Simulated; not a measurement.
The numbers below are computed, except where a source is named.
Fractional charge and spin in the 7s shell of bohrium: the spin-up occupation runs from 0 to 1 and the spin-down occupation from 0 to 1; the fullest corner is Bh, [Rn] 5f14 6d(up 2.5, down 2.5) 7s(up 1, down 1). Level of theory: scalar-relativistic Kohn-Sham, SCAN, spin-polarised, spherical densities, finite nucleus; meta-GGA in the generalised Kohn-Sham scheme; Fermi nuclear charge, rms radius of each element as measured or else 0.836 A^(1/3) + 0.57 fm (a radial shooting solver on a logarithmic mesh with Libxc functionals). Energy (eV) above the fullest corner. The planes named below are the two flat planes that join the four corners, with an edge along up + down = one added electron.

down \ up,0,0.5,1
0,29.514,19.339,10.855
0.5,19.339,11.214,4.684
1,10.855,4.684,0.000

Corners above the fullest one (they belong to Bh+ and the next ion): (up 1, down 0) 10.855 eV, (up 0, down 1) 10.855 eV, (up 0, down 0) 29.514 eV. With half an added electron in each spin the energy lies 0.359 eV from the planes, and with half an added electron in spin up alone -0.846 eV. The planes are only a guide here: the flat-plane condition holds for ground states with one frontier orbital, while this shell lies below other occupied shells, so the corners above the fullest one are inner-hole states and not the ground states of those ions.

Cost: 6 timed runs behind this took 0.43 to 0.45 s of wall time each (median 0.43 s), on one thread (processor not recorded).
